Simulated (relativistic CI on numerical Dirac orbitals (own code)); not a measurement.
**What each ingredient does to the levels of Db73+**

Base calculation: Dirac-Coulomb-Breit CI, separate exchange-only KLI orbitals for each configuration, model QED, unscaled Slater integrals.

Configuration list (outside the closed core [Ar] 3d10): 4s²4p², 4s²4p4d, 4s4p³, 4s²4d², 4s²4p4f, 4p⁴, 4s4p²4d, 4s²4f², 4s4p²4f, 4p²4d², 4s²4d4f, 4s4p4d², 4p³4d, 4p²4f², 4s4p4d4f, 4p³4f, 4s4p4f², 4s²4d5s, 4s²4p5s, 4p²4d4f, 4s²4f5s, 4s²4p5p, 4s4p4d5s, 4p³5s, 4s²4p5d, 4s4p²5s, 4s4p4f5s, 4s²4p5f, 4s²4p5g, 4p²4d5s, 4s4p²5p, 4s²5s², 4p²4f5s, 4s4p²5d, 4s²4p6s, 4s4p²5f. Levels of other configurations are missing.

The lowest level and the first level of each name with at least 55 % of one term (blank where a level has no safe partner in the second run):

```tsv
Level	Base (eV)	Shift (eV)
4s²4p² ³P0	0.00	0.00
4s²4p² ³P1	646.06	+0.15
4s²4p² ¹D2	652.71	+0.59
4s²4p4d ³F°2	913.25	-0.43
4s²4p² ³P2	1303.92	+2.57
4s²4p² ¹S0	1319.60	+2.80
4s²4p4f ³G3	1337.23	-0.09
4s4p³ ³D°3	1487.39	+3.09
4s4p³ ³P°0	1496.38	+5.27
4s4p³ ¹D°2	1511.26	+8.44
4s²4p4d ³P°0	1590.87	-3.34
4s²4p4d ³F°4	1692.96	+0.70
4p⁴ ³P2	1699.80	+11.32
4s²4p4d ³D°3	1721.71	-0.14
4s²4p4d ¹P°1	1727.58	+0.63
4s4p²4d ⁵D0	1734.89	-3.80
4s4p²4d ³F2	1767.02	+2.35
4s4p²4d ³P0	1804.40	+2.21
4s²4d² ³F2	1871.36	-7.30
4s4p²4d ³G5	1873.02	-0.14
4s²4d² ³P0	1887.55	-7.33
```

At this charge energies of transitions that change n are usually good to better than 1 %, and those within a shell (Δn = 0) to a few per cent.

(1) One thing was changed in a second run, which moved the levels as shown. Which?
A. Breit term removed
B. configuration mixing switched off
C. QED terms removed

## Answers

(1) B. Configuration mixing switched off. Without mixing, levels that were pushed by configurations of the same parity and J return to their single-configuration places.

LS names give the leading component of a level, which can be under half, so a name can repeat, a term be missing and a line seem to break the LS rules.

Of two timed runs behind this, the shorter took 2.6 s of wall time and the longer 2.7 s, on one thread (processor not recorded).
